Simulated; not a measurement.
Question: All-electron atom: the einsteinium ion Es34+ in [Kr] 4d10 4f14 5s2 5p3. Calculated with a radial shooting solver on a logarithmic mesh with Libxc functionals: Dirac Kohn-Sham, exchange-only PBE, spin-unpolarised, spherical densities, finite nucleus; open shells fill j = l - 1/2 first; Fermi nuclear charge, rms radius 5.85 fm (estimated from 0.836 A^(1/3) + 0.57 fm). Some entries of the table are withheld. Estimate them.

orbital,occ.,eigenvalue (eV),r(max) (bohr)
1s1/2,2,-139668.3,0.007067
2s1/2,2,-27705.10,0.04325
2p1/2,2,-26861.09,0.03012
2p3/2,4,-21309.08,0.04001
3s1/2,2,-7924.821,0.1225
3p1/2,2,(1),0.1128
3p3/2,4,(2),0.1322
3d3/2,4,-5603.444,0.1010
3d5/2,6,-5349.539,0.1060
4s1/2,2,-2835.834,0.2707
4p1/2,2,-2652.373,0.2657
4p3/2,4,-2291.456,0.3018
4d3/2,4,-2001.176,0.2878
4d5/2,6,-1935.697,0.2977
4f5/2,6,-1554.944,0.2471
4f7/2,8,-1536.357,0.2513
5s1/2,2,-1347.388,(3)
5p1/2,2,(4),0.5404
5p3/2,1,(5),0.5992
5d3/2,0,-1024.157,0.6148
5d5/2,0,-1002.881,0.6304
6s1/2,0,-797.0509,(6)

Answer: 
(1) 3p1/2 eigenvalue (eV): -7531.311
(2) 3p3/2 eigenvalue (eV): -6223.281
(3) 5s1/2 r(max) (bohr): 0.5336
(4) 5p1/2 eigenvalue (eV): -1266.643
(5) 5p3/2 eigenvalue (eV): -1149.890
(6) 6s1/2 r(max) (bohr): 0.9230

Cost: the calculation behind this took 0.14 s on one thread (processor not recorded).
